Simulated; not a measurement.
The krypton ion Kr2+, 34 electrons, occupied as [Ar] 3d10 4s2 4p4 (the NIST ground configuration).

All-electron calculation, Dirac Kohn-Sham, exchange-only LDA, spin-unpolarised, spherical densities, finite nucleus; open shells fill j = l - 1/2 first; Fermi nuclear charge, rms radius 4.1884 fm. Program: a radial shooting solver on a logarithmic mesh with Libxc functionals.

Energy parts (eV):
| part | energy |
|---|---|
| total | -75713.424 |
| kinetic | 77791.774 |
| electron-nucleus | -182362.396 |
| Hartree | 31282.026 |
| exchange | -2424.828 |

Orbitals (lengths in bohr, moments of r in powers of bohr; r(max) is where P^2 peaks; r(90%) holds 90 % of the orbital's charge):
orbital  occ.  eigenvalue (eV)      <r>  r(90%)   r(max)     <r^2>  small-component weight
1s1/2       2        -14153.21  0.04154  0.0743  0.02711  0.002324                1.70e-02
2s1/2       2        -1884.183   0.1835   0.284   0.1546   0.03977                3.38e-03
2p1/2       2        -1706.514   0.1575   0.258   0.1212   0.03044                3.38e-03
2p3/2       4        -1652.793   0.1615   0.263   0.1245   0.03187                3.30e-03
3s1/2       2        -286.2971   0.5313   0.791   0.4677    0.3247                8.28e-04
3p1/2       2        -223.5483   0.5341   0.815   0.4575    0.3342                7.78e-04
3p3/2       4        -215.6226   0.5447   0.831   0.4664    0.3474                7.55e-04
3d3/2       4        -105.7900   0.5533   0.907   0.4084    0.3773                6.37e-04
3d5/2       6        -104.4842   0.5572   0.913   0.4111    0.3825                6.31e-04
4s1/2       2         -44.6560    1.504    2.21    1.313     2.571                1.46e-04
4p1/2       2         -30.1871    1.726    2.58    1.465     3.422                1.12e-04
4p3/2       2         -29.3769    1.758    2.63    1.493     3.549                1.08e-04
4d3/2       0         -11.1610    2.798    4.36    2.248     9.222                4.46e-05
4d5/2       0         -11.1078    2.812    4.38    2.261     9.310                4.42e-05
5s1/2       0         -11.8134    3.827    5.51    3.473     16.47                3.05e-05

The highest occupied level is 4p3/2 at -29.377 eV. Summed over all electrons, <r^2> = 25.87 bohr^2, which gives a Langevin (diamagnetic) susceptibility term of -20.5 x 10^-6 cm^3/mol. The density falls to 0.001 e/bohr^3 at r = 3.50 bohr. The electron density at the nucleus is 4.918e+04 e/bohr^3.

Timing: the calculation behind this took 0.09 s of wall time on one thread of Arm Neoverse V2. The host was shared, so the time is rough.
